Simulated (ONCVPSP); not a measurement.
# Cutoff test, Zr (Z = 40), ONCV

```json
{
  "Element": "zirconium",
  "Generator": "ONCVPSP 4.0.1",
  "Type": "optimised norm-conserving Vanderbilt (ONCV)",
  "Functional": "BLYP",
  "Relativity": "fully relativistic",
  "Frozen core": "[Ar] 3d10",
  "Valence charge": "12",
  "Reference configuration": "4s2 4p6 4d2 5s1 5p1",
  "Partial waves": "4s+5s: rc 1.90 bohr, ncon 3, nbas 7, qcut 5.2 1/bohr, 2 projectors; 4p+5p: rc 2.25 bohr, ncon 3, nbas 6, qcut 6.2 1/bohr, 2 projectors; 4d: rc 2.90 bohr, ncon 4, nbas 9, qcut 4.6 1/bohr, 2 projectors, debl 1.7 Ha",
  "Local potential": "polynomial inside 1.55 bohr (lpopt 1, dvloc0 1 Ha)",
  "Core correction": "Teter function, fcfact 2.25, rcfact 1.45"
}
```

Open shells are filled in proportion to 2j + 1.

Task: For each optimised wave give the share of its norm inside rc, the residual kinetic energy above qcut (Ha) and the cutoffs (Ha) for errors of 10, 1, 0.1 and 0.01 mHa per electron.

Result:

| wave | norm inside rc | residual KE | 10 mHa | 1 mHa | 0.1 mHa | 0.01 mHa |
| --- | --- | --- | --- | --- | --- | --- |
| 4s | 0.935 | 4.4e-05 | 4.1 | 9.8 | 12.4 | 39.6 |
| 5s | 0.058 | 4.5e-05 | 3.1 | 9.2 | 12.5 | 27.8 |
| 4p j=3/2 | 0.940 | 4.4e-08 | 7.8 | 10.3 | 12.5 | 14.3 |
| 5p j=3/2 | 0.037 | 1.7e-08 | 5.0 | 7.8 | 10.2 | 12.1 |
| 4p j=1/2 | 0.948 | 2.6e-08 | 8.2 | 10.8 | 13.0 | 15.0 |
| 5p j=1/2 | 0.040 | 1.2e-08 | 5.3 | 8.2 | 10.7 | 12.8 |
| 4d j=5/2 | 0.780 | 2.6e-05 | 6.7 | 8.4 | 9.7 | 17.8 |
| d projector 2 j=5/2 | 0.335 | 9.4e-04 | 8.6 | 11.1 | 30.1 | 46.1 |
| 4d j=3/2 | 0.788 | 2.7e-05 | 6.7 | 8.4 | 9.8 | 18.6 |
| d projector 2 j=3/2 | 0.337 | 9.8e-04 | 8.7 | 11.1 | 30.6 | 46.3 |

The occupied waves need 11 Ha and 13 Ha for 1 and 0.1 mHa.

Time and hardware: the ONCVPSP run behind this took 9 s of wall time on one thread (processor not recorded).
